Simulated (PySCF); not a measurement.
Ga(F)(Cl)2(SH2) (Cl₂FGaH₂S), SMILES S.[Ga]([Cl])([Cl])[F] (of its parts, which are bonded in the computed structure), neutral, multiplicity 1.

Geometry optimised at B3LYP-D3(BJ)/def2-SVP. A frequency run showed that this geometry is not a minimum. The structure was generated by enumeration; whether it is a known compound was not checked.

Calculation: PBE/def2-TZVP (PySCF).

Symmetry labels are those of the subgroup Cs that the program uses (full group Cs).

Computed valence orbital energies around the gap with their symmetry:
| orbital | symmetry | energy (eV) |
|---|---|---|
| HOMO−7 | A' | -9.51 |
| HOMO−6 | A" | -9.51 |
| HOMO−5 | A" | -8.48 |
| HOMO−4 | A' | -8.40 |
| HOMO−3 | A' | -7.80 |
| HOMO−2 | A' | -7.73 |
| HOMO−1 | A" | -7.71 |
| HOMO | A" | -7.54 |
| LUMO | A" | -2.08 |
| LUMO+1 | A' | -2.08 |
| LUMO+2 | A' | -1.41 |
| LUMO+3 | A' | -0.41 |
